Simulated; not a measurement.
The gradient vanishes at this geometry of [W(O)2Cl2]+ (point group Cs).

```xyz
5

W      0.3485    -0.0580     0.1424
O      1.5420    -0.6221    -0.9116
O      0.9911     0.1754     1.8412
Cl    -1.1132     1.4968    -0.8307
Cl    -1.7684    -0.9921    -0.2412
```
Charge +1, spin multiplicity 4.

Question: Minimum or saddle, according to r2SCAN/def2-TZVP with def2 ECPs, unrestricted?

Answer: Minimum. Modes (cm⁻¹): 104, 125, 132, 185, 217, 341 (the lowest ones). At this level the state lies 304.3 kJ/mol above the end found at multiplicity 2. At this point <S²> = 3.77. Spin–orbit coupling is left out, which matters for heavy atoms.
